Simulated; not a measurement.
Program: an electronic-structure code.

Input file:

```yaml
crystal:
  lattice:
    - [7.67918, 0.0, 0.0]
    - [0.0, 7.67918, 0.0]
    - [0.0, 0.0, 19.2555]
  atoms:
    - { symbol: H, position: [0.409392, 0.0, 0.0519332] }
    - { symbol: H, position: [0.090608, 0.0, 0.0519332] }
    - { symbol: H, position: [0.909392, 0.0, 0.0519332] }
    - { symbol: H, position: [0.590608, 0.0, 0.0519332] }
    - { symbol: H, position: [0.409392, 0.5, 0.0519332] }
    - { symbol: H, position: [0.090608, 0.5, 0.0519332] }
    - { symbol: H, position: [0.909392, 0.5, 0.0519332] }
    - { symbol: H, position: [0.590608, 0.5, 0.0519332] }
    - { symbol: Si, position: [0.25, 0.0, 0.0968814] }
    - { symbol: Si, position: [0.75, 0.0, 0.0968814] }
    - { symbol: Si, position: [0.25, 0.5, 0.0968814] }
    - { symbol: Si, position: [0.75, 0.5, 0.0968814] }
    - { symbol: Si, position: [0.25006075, 0.25005594, 0.16431552] }
    - { symbol: Si, position: [0.75002316, 0.25006998, 0.16433507] }
    - { symbol: Si, position: [0.2500921, 0.75012561, 0.16729393] }
    - { symbol: Si, position: [0.75003821, 0.75018796, 0.16725859] }
    - { symbol: Si, position: [7.118e-05, 0.25143058, 0.23134899] }
    - { symbol: Si, position: [0.50004502, 0.2514612, 0.23136377] }
    - { symbol: Si, position: [-7.281e-05, 0.75459047, 0.23776917] }
    - { symbol: Si, position: [0.50004566, 0.75473607, 0.237786] }
    - { symbol: Si, position: [1.54e-06, 0.01007313, 0.30411718] }
    - { symbol: Si, position: [0.50016493, 0.010227, 0.30410337] }
    - { symbol: Si, position: [-0.00074788, 0.49885908, 0.30370289] }
    - { symbol: Si, position: [0.50057232, 0.49897349, 0.30369182] }
    - { symbol: Si, position: [0.25000672, 0.0892788, 0.36286052] }
    - { symbol: Si, position: [0.75003738, 0.08925278, 0.36302445] }
    - { symbol: Si, position: [0.24995708, 0.39162102, 0.34910135] }
    - { symbol: Si, position: [0.74989943, 0.39226718, 0.3506696] }
    - { symbol: Cl, position: [0.7501305, 0.00594338, 0.46479245] }
    - { symbol: Cl, position: [1.24979946, 0.00802648, 0.4648878] }
basis:
  ecutwfc: 420.0
kpoints:
  mp_grid: { grid: [2, 2, 1] }
hamiltonian:
  xc: lda
  pseudopotentials: { kind: paw, paw: { folder: soft_1 } }
scf:
  occupations: { method: gaussian, width: 0.05 }
  lower_state_search: "off"
  max_iter: 98
neb:
  images: 3
  f_tol: 0.05
  max_iterations: 8
  order_check: false
  spring: 0.05
  optimiser: fire
  constraints: [{ sites: [0, 1, 2, 3, 4, 5, 6, 7, 8, 9, 10, 11] }]
  final_atoms:
    - { symbol: H, position: [0.40939201, 0.0, 0.05193321] }
    - { symbol: H, position: [0.09060797, 0.0, 0.05193321] }
    - { symbol: H, position: [0.90939198, 0.0, 0.05193321] }
    - { symbol: H, position: [0.59060795, 0.0, 0.05193321] }
    - { symbol: H, position: [0.40939201, 0.49999998, 0.05193321] }
    - { symbol: H, position: [0.09060797, 0.49999998, 0.05193321] }
    - { symbol: H, position: [0.90939198, 0.49999998, 0.05193321] }
    - { symbol: H, position: [0.59060795, 0.49999998, 0.05193321] }
    - { symbol: Si, position: [0.24999999, 0.0, 0.09688141] }
    - { symbol: Si, position: [0.74999997, 0.0, 0.09688141] }
    - { symbol: Si, position: [0.24999999, 0.49999998, 0.09688141] }
    - { symbol: Si, position: [0.74999997, 0.49999998, 0.09688141] }
    - { symbol: Si, position: [0.24746797, 0.2508219, 0.16328017] }
    - { symbol: Si, position: [0.74715729, 0.24892191, 0.16290557] }
    - { symbol: Si, position: [0.25068017, 0.75011213, 0.16876526] }
    - { symbol: Si, position: [0.75070708, 0.75010299, 0.16709377] }
    - { symbol: Si, position: [-0.0026264, 0.25743954, 0.2299499] }
    - { symbol: Si, position: [0.49723142, 0.25700984, 0.23108561] }
    - { symbol: Si, position: [-0.00199524, 0.74712361, 0.23908433] }
    - { symbol: Si, position: [0.50390921, 0.74660051, 0.23914923] }
    - { symbol: Si, position: [-0.00926804, 0.00970345, 0.30248802] }
    - { symbol: Si, position: [0.51877918, 0.00746808, 0.30355118] }
    - { symbol: Si, position: [-0.01674578, 0.49159555, 0.30643595] }
    - { symbol: Si, position: [0.51950424, 0.49198542, 0.3071157] }
    - { symbol: Si, position: [0.25551125, 0.11716854, 0.33374725] }
    - { symbol: Si, position: [0.75517678, 0.12345928, 0.36761381] }
    - { symbol: Si, position: [0.25139263, 0.42090769, 0.35815308] }
    - { symbol: Si, position: [0.75224558, 0.43169236, 0.38352533] }
    - { symbol: Cl, position: [0.75345845, -0.00544497, 0.46224662] }
    - { symbol: Cl, position: [1.24655719, 0.44785333, 0.46485567] }
  n_images: 5
```

Launched with:

```bash
$ dft run input.yaml --threads 2 --pin off --max-ram 5120MiB --backend cpu --events-out ev --progress --plain --runs-dir out
```

Q: What does the program answer?

A: The program refused the input.

```
Error: YAML parse error: error: line 87 column 3: unknown field `n_images`, expected one of images, spring, climbing, order_check, relax_end_points, f_tol, exx_force_gate, max_iterations, max_displacement, density_extrapolation, optimiser, initial_path, freeze_fraction, magnetization_jump, magnetization_bend, levels_near_fermi, parallel_images, constraints, final_atoms
  --> <input>:87:3
   |
85 |     - { symbol: Cl, position: [0.75345845, -0.00544497, 0.46224662]…
86 |     - { symbol: Cl, position: [1.24655719, 0.44785333, 0.46485567] …
87 |   n_images: 5
   |   ^ unknown field `n_images`, expected one of images, spring, climbing, order_check, relax_end_points, f_tol, exx_force_gate, max_iterations, max_displacement, density_extrapolation, optimiser, initial_path, freeze_fraction, magnetization_jump, magnetization_bend, levels_near_fermi, parallel_images, constraints, final_atoms
88 | checkpoint: { write: ck, compress: false, write_wavefunctions: fals…
```

The LDA path search behind this (30 atoms in its input) lasted 0.02 s of wall time on 2 threads of Arm Neoverse V1. The host was shared, and the program was a development build.
